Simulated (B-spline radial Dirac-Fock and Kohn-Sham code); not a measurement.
## Subshell cross sections of Mo²⁺, photon energy Al Kα (taken as 1486.9 eV)

System: molybdenum as Mo²⁺, configuration [Kr] 4d4.

Model: a relativistic central-field model (Hartree-Slater potential of the initial state, Latter tail, multipole expansion of the photon field, Dirac-Fock thresholds). Program: a radial atomic solver. The asymmetry parameter β is from the dipole term alone. Kinetic energies are from the vacuum level. Open shells are spread statistically over j, without multiplet splitting.

```tsv
subshell	electrons	binding (eV)	kinetic (eV)	σ (kb)	β
M1 (3s)	2	536.7	950.2	33.2	2.00
M2 (3p1/2)	2	442.6	1044.3	42.4	1.61
M3 (3p3/2)	4	424.9	1062.0	83.2	1.63
M4 (3d3/2)	4	259.1	1227.8	52.7	1.22
M5 (3d5/2)	6	255.9	1231.0	76.5	1.20
N1 (4s)	2	95.66	1391.2	6.13	2.00
N2 (4p1/2)	2	66.39	1420.5	6.21	1.65
N3 (4p3/2)	4	63.88	1423.0	12.0	1.68
N4 (4d3/2)	1.6	25.40	1461.5	1.71	1.24
N5 (4d5/2)	2.4	25.17	1461.7	2.47	1.21
```

Branching ratios of the spin-orbit partners (statistical value in brackets): 3p 1.96 (2.00), 3d 1.45 (1.50), 4p 1.93 (2.00), 4d 1.45 (1.50).

Values without a named source are computed, but for edge energies of neutral atoms, which are taken from tables.
